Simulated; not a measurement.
All-electron atom: Am II in [Rn] 5f7 7s1.

Calculated with a radial shooting solver on a logarithmic mesh with Libxc functionals: Dirac Kohn-Sham, PBE, spin-unpolarised, spherical densities, point nucleus; open shells are shared between the two j in proportion to 2j + 1.

Energy parts (hartree):
part                       energy
total                 -30520.6822
kinetic                38179.6230
electron-nucleus      -79501.6305
Hartree                11309.7488
exchange-correlation    -508.4235

Orbitals (lengths in bohr, moments of r in powers of bohr; <r^-3> diverges for s and p1/2):
orbital,occ.,eigenvalue (hartree),<r^-3>,small-component weight
1s1/2,2,-4606.267,-,1.38e-01
2s1/2,2,-870.9592,-,3.27e-02
2p1/2,2,-840.3654,-,3.28e-02
2p3/2,4,-675.0282,39730,2.73e-02
3s1/2,2,-222.2335,-,1.13e-02
3p1/2,2,-208.3910,-,1.12e-02
3p3/2,4,-169.9674,9994,9.60e-03
3d3/2,4,-148.4596,1784,9.50e-03
3d5/2,6,-140.8158,1347,9.10e-03
4s1/2,2,-57.81343,-,4.14e-03
4p1/2,2,-51.52924,-,4.03e-03
4p3/2,4,-41.34950,2684,3.41e-03
4d3/2,4,-31.47093,452.9,3.20e-03
4d5/2,6,-29.62090,332.3,3.05e-03
4f5/2,6,-16.61898,83.70,2.71e-03
4f7/2,8,-16.12360,78.00,2.65e-03
5s1/2,2,-13.14325,-,1.37e-03
5p1/2,2,-10.64874,-,1.27e-03
5p3/2,4,-8.14728,656.4,1.05e-03
5d3/2,4,-4.51717,92.83,8.49e-04
5d5/2,6,-4.14525,66.98,8.00e-04
5f5/2,3,-0.34344,7.670,3.68e-04
5f7/2,4,-0.30081,6.851,3.46e-04
6s1/2,2,-2.09024,-,3.29e-04
6p1/2,2,-1.37027,-,2.59e-04
6p3/2,4,-0.98063,95.81,1.89e-04
7s1/2,1,-0.33240,-,4.32e-05

The highest occupied level is 5f7/2 at -8.185 eV. The density falls to 0.001 e/bohr^3 at r = 4.54 bohr. Summed over all electrons, <r^2> = 73.04 bohr^2, which gives a Langevin (diamagnetic) susceptibility term of -57.8 x 10^-6 cm^3/mol.

Timing: the calculation behind this needed 0.36 s on one thread (processor not recorded).
